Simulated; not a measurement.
Reactions of AlH₃SSi, SMILES `[AlH]1[SiH2][S]1`.

Computed with an electronic-structure code on PBE0-D4/def2-TZVP structures; ΔE is electronic, products minus reactants. CCSD(T)/CBS is the MP2 limit (def2-TZVPP, def2-QZVPP) plus CCSD(T) − MP2 in def2-TZVPP, frozen cores. This one scheme is used for every species, atoms too. DFT in def2-TZVPP. B3LYP here is the variant with VWN-RPA as its local correlation; programs differ in this. No spin–orbit coupling; open shells (•) take unrestricted orbitals. Spin–orbit coupling would lower the free atoms: a little for Al, S, Si. For Br, Ga outer-core shells are correlated without core-valence functions, so the limit isn't a true one: a few kJ/mol of doubt a bond, and 10 to 20 or more in all where bonds break to atoms. Scalar relativity is left out up to krypton. One conformer a species, not always the lowest.

```tsv
reaction	CCSD(T)/CBS(def2) (kcal/mol)
`[AlH]1[SiH2][S]1` + `FC1=C(Cl)[SiH2]1` → `Cl[SiH]1[AlH][S]1` + `FC1=C[SiH2]1`	?
`[AlH]1[SiH2][S]1` + `CC[SiH](F)Br` → `[Br][Al]1[SiH2][S]1` + `CC[SiH2]F`	-11.7
`[AlH]1[SiH2][S]1` + `BCBCC` → `[BH2][Al]1[SiH2][S]1` + `CBCC`	7.9
`[AlH]1[SiH2][S]1` + `Nc1cccc(O)c1` → `[NH2][Al]1[SiH2][S]1` + phenol	-31.2
`[AlH]1[SiH2][S]1` → Al• + 3 H• + S• + Si•	?
`[AlH]1[SiH2][S]1` + `F[SiH2][GaH2]` → `[F][Al]1[SiH2][S]1` + `[SiH3][GaH2]`	-12.6
```

Task: Fill in the missing values. (Estimate.)

Result: The calculation gave: `[AlH]1[SiH2][S]1` + `FC1=C(Cl)[SiH2]1` → `Cl[SiH]1[AlH][S]1` + `FC1=C[SiH2]1`: -38.6 kcal/mol; `[AlH]1[SiH2][S]1` → Al• + 3 H• + S• + Si•: +397.4 kcal/mol.

Largest T1 diagnostic: 0.018, for Al•.

Wall times of runs on species here (6 to 15 atoms): PBE0-D4/def2-TZVPP single point (16 runs), 1.4 to 7.5 s each on 2 to 4 threads, plus one NVIDIA H100 GPU for 2 of the runs; PBE0-D4/def2-TZVP vibrational analysis (14 runs), 40 s to 3.2 min each on 2 threads, plus one NVIDIA H100 GPU for 3 of the runs. They ran on various AMD EPYC, Arm Neoverse and Intel Xeon processors (where recorded). Some hosts and some GPUs were shared with other jobs. The program was a development build.
